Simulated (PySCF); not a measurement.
Isomers of C7H13FSi.

All values: PBE0/pcSseg-1 (PySCF) at GFN2-xTB geometries, gas phase, one conformer each.

Question: Rank by HOMO–LUMO gap, highest first.
A. `[CH2:1]=[C:2]=[CH:3][C@@H:4]([CH2:5][CH2:6][CH3:7])[SiH2:8][F:9]` with C2–C3–C4–C5 129°, C3–C4–C5–C6 -63°, C4–C5–C6–C7 -178°, C3–C4–Si8–F9 -179°
B. `[CH:1]#[C:2][CH2:3][C@:4]([F:5])([CH2:6][CH3:7])[SiH2:8][CH3:9]` with C2–C3–C4–F5 -174°, C3–C4–C6–C7 180°, C3–C4–Si8–C9 -144°
C. `[F:1][C:2]1([SiH:3]2[CH2:4][CH2:5][CH2:6][CH2:7]2)[CH2:8][CH2:9]1` with F1–C2–Si3–C4 -72°, C2–Si3–C4–C5 -132°, Si3–C4–C5–C6 40°, C4–C5–C6–C7 -52°, C5–C6–C7–Si3 36°
D. `[CH2:1]=[C:2]=[CH:3][C@H:4]([CH2:5][F:6])[CH2:7][SiH2:8][CH3:9]` with C2–C3–C4–C5 -123°, C3–C4–C5–F6 164°, C3–C4–C7–Si8 178°, C4–C7–Si8–C9 164°
E. `[CH2:1]=[C:2]([CH3:3])[Si@@H:4]1[CH2:5][CH2:6][CH2:7][C@H:8]1[F:9]` with C1–C2–Si4–C5 90°, C2–Si4–C5–C6 -134°, Si4–C5–C6–C7 40°, C5–C6–C7–C8 -51°, C6–C7–C8–F9 -80°

Answer: C (8.82 eV), B (8.50 eV), D (7.66 eV), E (7.20 eV), A (7.07 eV).

Question: Rank by HOMO energy, highest first.
A. `[CH:1]#[C:2][CH2:3][C@:4]([F:5])([CH2:6][CH3:7])[SiH2:8][CH3:9]` with C2–C3–C4–F5 -174°, C3–C4–C6–C7 180°, C3–C4–Si8–C9 -144°
B. `[CH2:1]=[C:2]=[CH:3][C@H:4]([CH2:5][F:6])[CH2:7][CH2:8][SiH3:9]` with C2–C3–C4–C5 -121°, C3–C4–C5–F6 -63°, C3–C4–C7–C8 -168°, C4–C7–C8–Si9 177°
C. `[CH2:1]=[C:2]([CH3:3])[C@@H:4]1[CH2:5][SiH2:6][C@@H:7]1[CH2:8][F:9]` with C1–C2–C4–C5 -167°, Si6–C7–C8–F9 71°, C2–C4–C5–Si6 -143°, C4–C5–Si6–C7 15°, C5–Si6–C7–C8 101°, C2–C4–C7–Si6 146°

Answer: C (-7.11 eV), B (-7.38 eV), A (-7.84 eV).

All values together:

| SMILES | μ (D) | HOMO (eV) | LUMO (eV) | lowest IAO charge (e) | highest IAO charge (e) | lowest Hirshfeld charge (e) | highest Hirshfeld charge (e) |
| --- | --- | --- | --- | --- | --- | --- | --- |
| C=C(C)[C@@H]1C[SiH2][C@@H]1CF | 1.96 | -7.11 | 0.02 | -0.541 (C) | +0.728 (Si) | -0.166 (C) | +0.345 (Si) |
| C=C=C[Si@@H](CF)CCC | 2.24 | -7.34 | -0.08 | -0.542 (C) | +0.906 (Si) | -0.165 (C) | +0.365 (Si) |
| C=C=C[C@H](CF)CC[SiH3] | 1.78 | -7.38 | 0.36 | -0.531 (C) | +0.605 (Si) | -0.155 (C) | +0.318 (Si) |
| C=C=C[C@@H](CCC)[SiH2]F | 1.68 | -7.17 | -0.10 | -0.545 (F) | +1.089 (Si) | -0.210 (F) | +0.424 (Si) |
| FC1([SiH]2CCCC2)CC1 | 1.91 | -7.80 | 1.02 | -0.548 (C) | +0.881 (Si) | -0.162 (C) | +0.363 (Si) |
| C=C[C@@H]1C[C@@H](F)CC[SiH2]1 | 1.58 | -7.00 | 0.32 | -0.544 (C) | +0.750 (Si) | -0.164 (C) | +0.336 (Si) |
| C=C(C)[Si@@H]1CCC[C@H]1F | 2.22 | -7.45 | -0.25 | -0.543 (C) | +0.858 (Si) | -0.163 (C) | +0.355 (Si) |
| C=C=C[C@H](CF)[SiH2]CC | 1.98 | -7.14 | 0.17 | -0.532 (C) | +0.753 (Si) | -0.157 (C) | +0.333 (Si) |
| C=C=C[C@H](CF)C[SiH2]C | 1.84 | -7.44 | 0.22 | -0.720 (C) | +0.765 (Si) | -0.217 (C) | +0.333 (Si) |
| C#CC[C@](F)(CC)[SiH2]C | 1.05 | -7.84 | 0.67 | -0.709 (C) | +0.732 (Si) | -0.212 (C) | +0.327 (Si) |

Conformers: `[CH2:1]=[C:2]([CH3:3])[C@@H:4]1[CH2:5][SiH2:6][C@@H:7]1[CH2:8][F:9]` with C1–C2–C4–C5 -167°, Si6–C7–C8–F9 71°, C2–C4–C5–Si6 -143°, C4–C5–Si6–C7 15°, C5–Si6–C7–C8 101°, C2–C4–C7–Si6 146°; `[CH2:1]=[C:2]=[CH:3][Si@@H:4]([CH2:5][F:6])[CH2:7][CH2:8][CH3:9]` with C2–C3–Si4–C5 11°, C3–Si4–C5–F6 -66°, C3–Si4–C7–C8 92°, Si4–C7–C8–C9 -63°; `[CH2:1]=[C:2]=[CH:3][C@H:4]([CH2:5][F:6])[CH2:7][CH2:8][SiH3:9]` with C2–C3–C4–C5 -121°, C3–C4–C5–F6 -63°, C3–C4–C7–C8 -168°, C4–C7–C8–Si9 177°; `[CH2:1]=[C:2]=[CH:3][C@@H:4]([CH2:5][CH2:6][CH3:7])[SiH2:8][F:9]` with C2–C3–C4–C5 129°, C3–C4–C5–C6 -63°, C4–C5–C6–C7 -178°, C3–C4–Si8–F9 -179°; `[F:1][C:2]1([SiH:3]2[CH2:4][CH2:5][CH2:6][CH2:7]2)[CH2:8][CH2:9]1` with F1–C2–Si3–C4 -72°, C2–Si3–C4–C5 -132°, Si3–C4–C5–C6 40°, C4–C5–C6–C7 -52°, C5–C6–C7–Si3 36°; `[CH2:1]=[CH:2][C@@H:3]1[CH2:4][C@@H:5]([F:6])[CH2:7][CH2:8][SiH2:9]1` with C1–C2–C3–C4 -132°, C2–C3–C4–C5 180°, C3–C4–C5–F6 -56°, C4–C5–C7–C8 -65°, C5–C7–C8–Si9 56°; `[CH2:1]=[C:2]([CH3:3])[Si@@H:4]1[CH2:5][CH2:6][CH2:7][C@H:8]1[F:9]` with C1–C2–Si4–C5 90°, C2–Si4–C5–C6 -134°, Si4–C5–C6–C7 40°, C5–C6–C7–C8 -51°, C6–C7–C8–F9 -80°; `[CH2:1]=[C:2]=[CH:3][C@H:4]([CH2:5][F:6])[SiH2:7][CH2:8][CH3:9]` with C2–C3–C4–C5 -127°, C3–C4–C5–F6 -69°, C3–C4–Si7–C8 -64°, C4–Si7–C8–C9 -176°; `[CH2:1]=[C:2]=[CH:3][C@H:4]([CH2:5][F:6])[CH2:7][SiH2:8][CH3:9]` with C2–C3–C4–C5 -123°, C3–C4–C5–F6 164°, C3–C4–C7–Si8 178°, C4–C7–Si8–C9 164°; `[CH:1]#[C:2][CH2:3][C@:4]([F:5])([CH2:6][CH3:7])[SiH2:8][CH3:9]` with C2–C3–C4–F5 -174°, C3–C4–C6–C7 180°, C3–C4–Si8–C9 -144°.

Cost: 10 timed runs behind this (PBE0/pcSseg-1 NMR shielding; inputs of 22 atoms) took 42 s to 2.1 min of wall time each (median 47 s), on one thread of various Arm Neoverse and Intel Xeon processors (where recorded). Some hosts were shared with other jobs.
